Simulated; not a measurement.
Values are calculated unless marked as measured or tabulated.
Yb, configuration [Xe] 4f14 6s2 (the NIST ground configuration). Level of theory: non-relativistic Kohn-Sham, r2SCAN, spin-polarised, spherical densities, point nucleus; meta-GGA in the generalised Kohn-Sham scheme; relativity is left out, which matters for an element this heavy (a radial shooting solver on a logarithmic mesh with Libxc functionals).

Normalised radial functions P(r) = r R(r), r in bohr:

r	5p	4f	6s
0.001338	0.0010	0.0000	0.0105
0.002146	0.0026	0.0000	0.0159
0.00344	0.0063	0.0000	0.0232
0.005515	0.0150	0.0000	0.0316
0.008842	0.0342	0.0000	0.0385
0.01406	0.0717	0.0002	0.0369
0.02255	0.1343	0.0010	0.0164
0.03614	0.2017	0.0054	-0.0270
0.05795	0.1879	0.0253	-0.0636
0.0929	-0.0239	0.1009	-0.0240
0.1489	-0.2941	0.3180	0.0792
0.2369	-0.0970	0.7201	0.0407
0.3798	0.4321	1.1187	-0.1282
0.6088	0.1101	1.1130	-0.0032
0.9761	-0.7588	0.7334	0.2259
1.565	-0.8548	0.3467	0.0228
2.489	-0.3564	0.1198	-0.3870
3.99	-0.0570	0.0282	-0.5337
6.397	-0.0027	0.0040	-0.2858
10.26	0.0000	0.0002	-0.0509

5p: eigenvalue -27.140 eV, 3 radial nodes at r = 0.0895, 0.257, 0.646 bohr, <r> = 1.50 bohr, 90 % of the charge inside 2.22 bohr. 4f: eigenvalue -7.657 eV, 0 radial nodes, <r> = 0.744 bohr, 90 % of the charge inside 1.29 bohr. 6s: eigenvalue -3.677 eV, 5 radial nodes at r = 0.0276, 0.104, 0.264, 0.612, 1.61 bohr, <r> = 4.31 bohr, 90 % of the charge inside 6.36 bohr.

Timing: the run behind this took 0.44 s (wall time) on one thread (processor not recorded).
